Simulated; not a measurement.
Values are calculated unless marked as measured or tabulated.
Lv, configuration [Rn] 5f14 6d10 7s2 7p3 6f1 (a chosen configuration; the ground configuration is not known).

Level of theory: Dirac Kohn-Sham, PBE, spin-unpolarised, spherical densities, finite nucleus; open shells are shared between the two j in proportion to 2j + 1; Fermi nuclear charge, rms radius 6.12 fm (estimated from 0.836 A^(1/3) + 0.57 fm) (a radial shooting solver on a logarithmic mesh with Libxc functionals).

Energy parts (eV):
| part | energy |
|---|---|
| total | -1421493.92 |
| kinetic | 2120052.25 |
| electron-nucleus | -4019397.62 |
| Hartree | 498442.61 |
| exchange-correlation | -20591.16 |

Orbitals (lengths in bohr, moments of r in powers of bohr; r(max) is where P^2 peaks):
| orbital | occ. | eigenvalue (eV) | r(max) |
|---|---|---|---|
| 1s1/2 | 2 | -210986.9 | 0.004763 |
| 2s1/2 | 2 | -43655.96 | 0.03223 |
| 2p1/2 | 2 | -42728.81 | 0.02033 |
| 2p3/2 | 4 | -29410.34 | 0.03314 |
| 3s1/2 | 2 | -11806.91 | 0.09351 |
| 3p1/2 | 2 | -11314.14 | 0.08446 |
| 3p3/2 | 4 | -8073.568 | 0.1091 |
| 3d3/2 | 4 | -7264.144 | 0.08220 |
| 3d5/2 | 6 | -6737.672 | 0.08808 |
| 4s1/2 | 2 | -3444.267 | 0.2075 |
| 4p1/2 | 2 | -3193.698 | 0.2012 |
| 4p3/2 | 4 | -2259.367 | 0.2460 |
| 4d3/2 | 4 | -1862.290 | 0.2320 |
| 4d5/2 | 6 | -1717.797 | 0.2431 |
| 4f5/2 | 6 | -1198.257 | 0.1977 |
| 4f7/2 | 8 | -1155.247 | 0.2024 |
| 5s1/2 | 2 | -935.6395 | 0.4117 |
| 5p1/2 | 2 | -820.0976 | 0.4135 |
| 5p3/2 | 4 | -545.6620 | 0.4963 |
| 5d3/2 | 4 | -375.4793 | 0.5098 |
| 5d5/2 | 6 | -337.6948 | 0.5322 |
| 6s1/2 | 2 | -194.6019 | 0.8033 |
| 6p1/2 | 2 | -150.4455 | 0.8357 |
| 5f5/2 | 6 | -134.5336 | 0.5619 |
| 5f7/2 | 8 | -126.0063 | 0.5736 |
| 6p3/2 | 4 | -87.7749 | 1.023 |
| 6d3/2 | 4 | -35.3381 | 1.181 |
| 6d5/2 | 6 | -29.7381 | 1.249 |
| 7s1/2 | 2 | -26.9246 | 1.742 |
| 7p1/2 | 1 | -16.1233 | 1.962 |
| 7p3/2 | 2 | -8.8348 | 2.599 |
| 7d3/2 | 0 | -1.8160 | 4.529 |
| 7d5/2 | 0 | -1.6449 | 4.900 |
| 6f5/2 | 0.428571 | -0.4276 | 16.25 |
| 6f7/2 | 0.571429 | -0.4275 | 16.25 |

The highest occupied level is 6f7/2 at -0.427 eV. The configuration is held as typed, so some empty levels lie below it. The electron density at the nucleus is 5.052e+07 e/bohr^3. Summed over all electrons, <r^2> = 392.4 bohr^2, which gives a Langevin (diamagnetic) susceptibility term of -311 x 10^-6 cm^3/mol. The density falls to 0.001 e/bohr^3 at r = 4.53 bohr.

Run time: the calculation behind this took 0.31 s of wall time on one thread (processor not recorded).
